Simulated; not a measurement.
Reactions of C10H19N2Sc, SMILES `C[N](C)[Sc]1234([N](C)C)[CH]5[CH]1[CH]2[C]3(C)[CH]54`.

Computed with an electronic-structure code on PBE0-D4/def2-TZVP structures; ΔE is electronic, products minus reactants. CBS: MP2 limit from def2 TZ/QZ plus the TZ coupled-cluster correction, frozen cores. This one scheme is used for every species. Triplets are unrestricted, without spin–orbit coupling. For Ge, Sc outer-core shells are correlated without core-valence functions, which leaves a few kJ/mol of doubt a bond. Scalar relativity is left out up to krypton. One conformer a species, not always the lowest. Close contacts that the SMILES don't draw, and that count in the energies: H···Sc 2.60 Å in `C[N](C)[Sc]1234([N](C)C)[C@@H]5[C@H]1[C@H]2[C@@]3(C)[C@@H]54`.

```tsv
reaction	CCSD(T)/CBS(def2) (kcal/mol)
`C[N](C)[Sc]1234([N](C)C)[C@@H]5[C@H]1[C@H]2[C@@]3(C)[C@@H]54` + `[OH][Ge][Cl]` → `C[O][Ge][Cl]` + `C[N](C)[Sc]1234([N](C)C)[C@H]5[C@@H]1[C@@H]2[C@@H]3[C@H]54`	?
`C[N](C)[Sc]1234([N](C)C)[C@@H]5[C@H]1[C@H]2[C@@]3(C)[C@@H]54` + H–F → `C[N](C)[Sc]1234([N](C)C)[C@@H]5[C@H]1[C@H]2[C@@]3(F)[C@@H]54` + CH₄	15.2
`C[N](C)[Sc]1234([N](C)C)[C@@H]5[C@H]1[C@H]2[C@@]3(C)[C@@H]54` + `C=COCC` → `C=COC(C)C` + `C[N](C)[Sc]1234([N](C)C)[C@H]5[C@@H]1[C@@H]2[C@@H]3[C@H]54`	-0.1
`C[N](C)[Sc]1234([N](C)C)[C@@H]5[C@H]1[C@H]2[C@@]3(C)[C@@H]54` → `C[N](C)[Sc]1234([N](C)C)[C@H]5[C@@H]1[C@@H]2[C@@H]3[C@H]54` + `[CH2]` (triplet)	106.5
`C[N](C)[Sc]1234([N](C)C)[C@@H]5[C@H]1[C@H]2[C@@]3(C)[C@@H]54` + CH₃OH → `C[O][Sc]1234([N](C)C)[C@@H]5[C@H]1[C@H]2[C@@]3(C)[C@@H]54` + dimethylamine	-20.9
`C[N](C)[Sc]1234([N](C)C)[C@@H]5[C@H]1[C@H]2[C@@]3(C)[C@@H]54` + H₂ → `C[N](C)[Sc]1234([N](C)C)[C@H]5[C@@H]1[C@@H]2[C@@H]3[C@H]54` + CH₄	?
```

Task: Fill in the missing values. (Estimate.)

Result: Computed: `C[N](C)[Sc]1234([N](C)C)[C@@H]5[C@H]1[C@H]2[C@@]3(C)[C@@H]54` + `[OH][Ge][Cl]` → `C[O][Ge][Cl]` + `C[N](C)[Sc]1234([N](C)C)[C@H]5[C@@H]1[C@@H]2[C@@H]3[C@H]54`: +15.4 kcal/mol; `C[N](C)[Sc]1234([N](C)C)[C@@H]5[C@H]1[C@H]2[C@@]3(C)[C@@H]54` + H₂ → `C[N](C)[Sc]1234([N](C)C)[C@H]5[C@@H]1[C@@H]2[C@@H]3[C@H]54` + CH₄: -13.7 kcal/mol.

Largest T1 diagnostic: 0.015, for `C[O][Ge][Cl]`.

Wall-clock times of runs on species here (2 to 32 atoms): PBE0-D4/def2-TZVP relaxation (14 runs), 0.15 s to 2.3 min each on 2 to 11 threads, plus one NVIDIA H100 GPU for 5 of the runs; PBE0-D4/def2-TZVP vibrational analysis (10 runs), 0.15 s to 2.7 min each on 2 to 4 threads, plus one NVIDIA H100 GPU for one of the runs. They ran on AMD EPYC 7R13 or Arm Neoverse V1 (where recorded). Some hosts and some GPUs were shared, so the times are rough. The program was a development build.
